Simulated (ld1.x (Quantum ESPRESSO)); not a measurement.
Pseudopotential generation for silver (Ag): ultrasoft, LDA (PZ), scalar-relativistic.

silver, ultrasoft, made with ld1.x (Quantum ESPRESSO) 7.5 (LDA (PZ), scalar-relativistic). Core [Kr], reference 4d10 5s1 5p0. Waves: 5s (bound): rcut 1.50, rcutus 2.05 bohr; 5s channel at 4.4 Ry: rcut 1.50, rcutus 2.05 bohr; 5p (bound, empty): rcut 3.00, rcutus 3.75 bohr; 5p channel at 0.3 Ry: rcut 3.00, rcutus 3.75 bohr; 4d (bound): rcut 1.50, rcutus 1.90 bohr; 4d channel at -0.2 Ry: rcut 1.50, rcutus 1.90 bohr. Local part: all-electron potential smoothed inside 1.75 bohr (lloc = -1). Core correction: none. Augmentation charge: built from norm-conserving waves at rcut, not smoothed further.

All-electron outer shells of the reference configuration (LDA (PZ), scalar-relativistic, ld1.x):

| shell | level (eV) | outermost node (bohr) | outermost maximum (bohr) |
| --- | --- | --- | --- |
| 4s | -95.08 | 0.44 | 0.82 |
| 4p | -58.67 | 0.44 | 0.87 |
| 4d | -7.66 | 0.43 | 1.04 |
| 5s | -4.72 | 1.11 | 2.49 |
| 5p | -0.85 | 1.25 | 3.67 |

Task: Does this generation succeed?

Result: No. ld1.x (Quantum ESPRESSO) 7.5 stopped with "run_pseudo: Errors in PS-KS equation": the pseudo-atom solver did not find the valence states with the expected number of nodes, which is the usual sign of a ghost state. Before that it printed "Warning: n=1, l=0 expected 0 nodes, found 1".

Run time: the run behind this lasted 1.1 s of wall time on one thread (processor not recorded).
